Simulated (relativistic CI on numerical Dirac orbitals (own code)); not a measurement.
**Ds³⁹⁺: sensitivity of the levels to the model**

Base calculation: Dirac-Coulomb-Breit CI, orbitals from a KLI potential per configuration, QED by a radiative potential, unscaled Slater integrals.

Configuration list (outside the closed core [Kr] 4d10 4f14): 5s²5p⁶5d³, 5s²5p⁶5d²5f, 5s²5p⁵5d⁴, 5s²5p⁶5d²5g, 5s²5p⁶5d²6s, 5s5p⁶5d⁴, 5s²5p⁶5d5f6s, 5s²5p⁶5d²6p, 5s5p⁶5d³5f, 5s²5p⁶5d5f5g, 5s²5p⁶5d5f², 5s²5p⁶5f³, 5s²5p⁶5f²5g, 5s²5p⁶5f²6s, 5s²5p⁶5f²6p, 5s²5p⁶5d5g², 5s²5p⁶5f5g², 5s²5p⁶5g³, 5s²5p⁶5g²6s, 5s²5p⁶5g²6p, 5s²5p⁶5d6s², 5s²5p⁶5f6s², 5s²5p⁶5g6s², 5s²5p⁶6s²6p, 5p⁶5d⁵, 5p⁵5d⁶, 5s²5p⁶5d5f6p, 5s²5p⁶5f5g6p, 5s²5p⁶5f6s6p, 5s²5p⁶5f6p². Double excitations out of closed p, d and f shells are left out; levels of such configurations are missing from the list, as are those of other unlisted configurations, and high levels can miss mixing partners. These lack a partner that the ground configuration has and come out too high: 5s5p⁶5d³5f.

The lowest level and the first level of each name with at least 55 % of one term (blank where a level has no safe partner in the second run):

```tsv
Level	Base (cm⁻¹)	Shift (cm⁻¹)
5s²5p⁶5d³ ²D3/2	0	0
5s²5p⁶5d³ ⁴F5/2	268719	+4447
5s²5p⁶5d³ ⁴P1/2	296405	+4399
5s²5p⁶5d³ ⁴F7/2	560378	+8910
5s²5p⁶5d³ ²P1/2	590985	+8757
5s²5p⁶5d³ ²H11/2	602171	+9470
5s²5p⁶5d³ ²F7/2	620699	+9056
5s²5p⁵5d⁴ ²I°13/2	1892721	+13092
```

At this charge energies of transitions that change n are usually good to better than 1 %, and those within a shell (Δn = 0) to a few per cent. Terms inside the open d or f shell come out 10 to 20 % too wide with unscaled integrals.

**Question.** One thing was changed in a second run, which moved the levels as shown. Which?
A. configuration mixing switched off
B. QED terms removed
C. one mean potential for all configurations
D. Breit term removed

**Answer.** D. Breit term removed. The Breit term mainly narrows fine-structure intervals, so removing it widens them.

LS names give the leading component of a level, which can be under half, so a name can repeat, a term be missing and a line seem to break the LS rules.

Timing: of two timed runs behind this, the shorter took 4.3 s of wall time and the longer 4.9 s, on one thread of Arm Neoverse N1. The hosts were shared with other jobs.
